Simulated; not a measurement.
Removal energies from the fermium ion Fm13+, [Hg] 5f7, by Delta-SCF beside the eigenvalue of the level emptied. Method: non-relativistic Kohn-Sham, PBE, spin-polarised, spherical densities, point nucleus; computed with a radial shooting solver on a logarithmic mesh with Libxc functionals. Open shells are filled with parallel spins first.

removed from,final configuration,Delta-SCF (eV),-eigenvalue (eV)
6s,[Xe] 4f14 5d10 5f7 6s1,234.53,226.23
5f,[Hg] 5f6,244.41,232.07
5d,[Xe] 4f14 5d9 5f7 6s2,374.74,361.19
5p,[Kr] 4d10 4f14 5s2 5p5 5d10 5f7 6s2,485.29,471.09

Timing: 5 timed runs behind this needed 0.17 to 0.18 s of wall time each (median 0.17 s), on one thread (processor not recorded).
